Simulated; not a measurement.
The numbers below are computed, except where a source is named.
The nuclear charge of the francium ion Fr2+ is varied continuously with 85 electrons held in [Hg] 6p5. Level of theory: Dirac Kohn-Sham, PBE, spin-unpolarised, spherical densities, finite nucleus; open shells fill j = l - 1/2 first; Fermi nuclear charge, rms radius 5.6951 fm (a radial shooting solver on a logarithmic mesh with Libxc functionals). By the Hellmann-Feynman theorem dE/dZ = E(electron-nucleus)/Z, the electronic potential at the nucleus (averaged over a nucleus of fixed radius).

Z     E (hartree)  E(electron-nucleus)/Z (hartree)   HOMO  e(HOMO) (eV)  <r> HOMO (bohr)
86    -23611.5873                         -699.111  6p3/2       -14.748            2.443
86.2  -23751.6801                         -701.817  6p3/2       -16.743            2.393
86.4  -23892.3146                         -704.529  6p3/2       -18.797            2.346
86.6  -24033.4922                         -707.248  6p3/2       -20.910            2.303
86.8  -24175.2142                         -709.973  6p3/2       -23.078            2.262
87    -24317.4817                         -712.704  6p3/2       -25.301            2.224
87.2  -24460.2961                         -715.442  6p3/2       -27.578            2.188
87.4  -24603.6588                         -718.186  6p3/2       -29.906            2.153
87.6  -24747.5711                         -720.938  6p3/2       -32.285            2.120
87.8  -24892.0343                         -723.696  6p3/2       -34.714            2.089
88    -25037.0499                         -726.461  6p3/2       -37.192            2.059

The central difference of E at Z = 87 is -712.705 hartree, to compare with the third column; the second derivative is -13.7 hartree.

Timing: 11 timed runs behind this needed 0.16 s of wall time each, on one thread (processor not recorded).
